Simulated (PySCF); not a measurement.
## Finite-field polarisability of Ti²⁺ (titanium, charge +2)

[Ar] 3d2, high-spin 3F determinant. All numbers are calculated (PySCF 2.14, the non-relativistic Hamiltonian (point nucleus), in aug-cc-pVTZ). Frozen: [Ar]. Energy changes in a uniform field (μhartree):

```json
{"axis": "x", "F (au)": "0.0069", "HF": "-100.778", "MP2": "-102.172", "CCSD": "-103.095", "CCSD(T)": "-103.095"}
{"axis": "x", "F (au)": "0.0138", "HF": "-403.561", "MP2": "-409.177", "CCSD": "-412.925", "CCSD(T)": "-412.925"}
{"axis": "y", "F (au)": "0.0069", "HF": "-100.778", "MP2": "-102.172", "CCSD": "-103.095", "CCSD(T)": "-103.095"}
{"axis": "y", "F (au)": "0.0138", "HF": "-403.561", "MP2": "-409.177", "CCSD": "-412.925", "CCSD(T)": "-412.925"}
{"axis": "z", "F (au)": "0.0069", "HF": "-100.816", "MP2": "-102.211", "CCSD": "-103.134", "CCSD(T)": "-103.134"}
{"axis": "z", "F (au)": "0.0138", "HF": "-404.173", "MP2": "-409.815", "CCSD": "-413.555", "CCSD(T)": "-413.555"}
```

**Question.** Derive α along x at CCSD(T) from the two fields.

**Answer.** With ΔE = −αF²/2 − γF⁴/24, α = −(16 ΔE(F) − ΔE(2F))/(6F²) = 4.329 bohr³.

**Question.** And the mean polarisability at each level?

**Answer.** HF 4.232, MP2 4.290, CCSD 4.329, CCSD(T) 4.329 bohr³.
